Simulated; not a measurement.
Hf IV, configuration [Xe] 4f14 5d1. All-electron calculation, Dirac Kohn-Sham, exchange-only PBE, spin-unpolarised, spherical densities, point nucleus; open shells fill j = l - 1/2 first. Program: a radial shooting solver on a logarithmic mesh with Libxc functionals.

Spin-orbit splittings of the eigenvalues, e(l+1/2) - e(l-1/2), with zeta = 2 splitting/(2l+1) and mean radii in bohr:

| shell | occ. | splitting (eV) | zeta (eV) | <r> j=l-1/2 | <r> j=l+1/2 |
|---|---|---|---|---|---|
| 2p | 6 | 1192 | 794.7 | 0.06612 | 0.07385 |
| 3p | 6 | 255.5 | 170.3 | 0.1981 | 0.2125 |
| 3d | 10 | 55.72 | 22.29 | 0.1863 | 0.1908 |
| 4p | 6 | 58.47 | 38.98 | 0.4746 | 0.5075 |
| 4d | 10 | 10.70 | 4.282 | 0.5286 | 0.5401 |
| 4f | 14 | 1.747 | 0.4992 | 0.6681 | 0.6804 |
| 5p | 6 | 7.928 | 5.285 | 1.256 | 1.359 |
| 5d | 1 | 0.6637 | 0.2655 | 1.952 | 2.002 |
| 6p | 0 | 1.173 | 0.7822 | 3.256 | 3.438 |

Time and hardware: the calculation behind this took 0.17 s of wall time on one thread (processor not recorded).
